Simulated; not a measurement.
The same atomization along the group B, Al, Ga, In.

Calculated with an electronic-structure code (gas phase, PBE0-D4/def2-TZVP geometries, no zero-point term in ΔE). CCSD(T)/CBS is the MP2 limit (def2-TZVPP, def2-QZVPP) plus CCSD(T) − MP2 in def2-TZVPP, frozen cores. This one scheme is used for every species, atoms too. Functionals use def2-TZVPP. No spin–orbit coupling; open shells (•) take unrestricted orbitals. Spin–orbit coupling would lower the free atoms: a little for Al, B, C, O; clearly for Ga; strongly for In. def2 core potentials past Kr. For Ga, In outer-core shells are correlated without core-valence functions, so the limit isn't a true one: a few kJ/mol of doubt a bond, and 10 to 20 or more in all where bonds break to atoms. Scalar relativity is left out up to krypton. One conformer a species, not always the lowest.

```csv
reaction,ωB97X-V (eV),CCSD(T)/CBS(def2) (eV)
`BOCC` → B• + 2 C• + 7 H• + O•,44.12,44.01
`CC[O][AlH2]` → Al• + 2 C• + 7 H• + O•,41.02,41.00
`CC[O][GaH2]` → Ga• + 2 C• + 7 H• + O•,39.60,39.58
`CC[O][InH2]` → In• + 2 C• + 7 H• + O•,38.31,38.29
```

Largest T1 diagnostic: 0.018, for Al•.

For atomizations the MP2-based limit and the directly extrapolated one differ by several kJ/mol either way, and by 10 to 25 for some Ge, Se and Sn compounds, so smaller differences from it don't rank the levels.

Wall times of runs on species here (11 atoms): PBE0-D4/def2-TZVPP single point (4 runs), 1.7 to 4.4 s each; PBE0-D4/def2-TZVP vibrational analysis (4 runs), 76 s to 5.3 min each. They ran on 2 to 4 threads of Arm Neoverse V1 (where recorded). Some hosts were shared, and the program was a development build.
